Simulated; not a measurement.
Consider the cleavage of the Si–Si bond: `C[SiH](C)[SiH2]Cl` + HI → `C[SiH](C)I` + `[SiH3]Cl`.

Calculated with an electronic-structure code (gas phase, PBE0-D4/def2-TZVP geometries, no zero-point term in ΔE). CCSD(T)/CBS adds triple-zeta CCSD(T) − MP2 to the extrapolated MP2 energy (def2 sets, frozen cores). This one scheme is used for every species. Functionals use def2-TZVPP. B3LYP here is the variant with VWN-RPA as its local correlation; programs differ in this. Elements past krypton have def2 core potentials. For I outer-core shells are correlated without core-valence functions, which leaves a few kJ/mol of doubt a bond. Each species was taken in one conformer, which may not be the lowest.

```json
{"level": "PBE-D4", "ΔE (kJ/mol)": "-82.2"}
{"level": "ωB97X-V", "ΔE (kJ/mol)": "-94.5"}
{"level": "B2PLYP", "ΔE (kJ/mol)": "-100.1"}
{"level": "B3LYP", "ΔE (kJ/mol)": "-95.5"}
{"level": "MP2/def2-TZVPP", "ΔE (kJ/mol)": "-108.4"}
{"level": "CCSD/def2-TZVPP", "ΔE (kJ/mol)": "-95.6"}
{"level": "HF/CBS(def2)", "ΔE (kJ/mol)": "-114.7"}
{"level": "CCSD/CBS(def2)", "ΔE (kJ/mol)": "-102.8"}
```

Question: What does CCSD(T)/CBS give? (Best estimate.)

Answer: the program gave: -101.2 kJ/mol. The listed levels differ from it by 19.0, 6.7, 1.1, 5.7, -7.2, 5.6, -13.5, -1.6 kJ/mol.

Largest T1 diagnostic among the species: 0.010.

From PBE to PBE0 (25 % exact exchange), in def2-TZVPP and without D4, ΔE moves by −6.7 kJ/mol. The D4 term adds +4.2 kJ/mol with B3LYP and +2.9 kJ/mol with PBE0; it sums over pairs of atoms, weighted by their polarisabilities, and B3LYP, whose exchange is more repulsive, gets the larger term.

CCSD(T)/CBS has its own doubt, a few kJ/mol and more with outer-core shells, so smaller differences from it don't rank the levels.

Wall times of runs on species here (2 to 14 atoms): PBE-D4/def2-TZVPP single point (4 runs), 0.4 to 3.1 s each on 2 to 4 threads, plus one NVIDIA H100 GPU for one of the runs; PBE0-D4/def2-TZVP vibrational analysis (3 runs), 3.6 s to 2.9 min each on 2 to 4 threads. They ran on AMD EPYC 7R13 or Arm Neoverse V2 (where recorded). Some hosts and some GPUs were shared, so the times are rough. The program was a development build.
